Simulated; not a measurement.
Basis-set extrapolation for CH6BNSSi (PBE0-D4/def2-TZVP geometry, frozen core). Multiplicity 1, RHF reference.

|  | def2-TZVPP | def2-QZVPP |
| --- | --- | --- |
| HF | -807.048196 | -807.074084 |
| MP2 correlation | -0.787417 | -0.844599 |
| CCSD(T) correlation | -0.870241 | not run |

Energies in hartree. Use E(X) = E(∞) + A·exp(−7.88·√X) for Hartree–Fock and E(X) = E(∞) + B·X^(−2.97) for correlation, with X = 3 and 4, and add CCSD(T) minus MP2 of the smaller set to the MP2 limit.

Problem. What is the CCSD(T) energy at the basis-set limit?

Solution. HF limit: -807.074084 + (-0.025888) × 0.13774 = -807.07765. MP2 limit: -0.844599 + (-0.057182) × 0.74074 = -0.88696. Higher-order term: -0.870241 − (-0.787417) = -0.08282. Total: -808.04743 hartree, 338.7 kJ/mol below CCSD(T)/def2-TZVPP.

Wall-clock time of a run on this molecule: PBE0-D4/def2-TZVP vibrational analysis, 1.9 min. It ran on 4 threads (processor not recorded). Development build of the program.
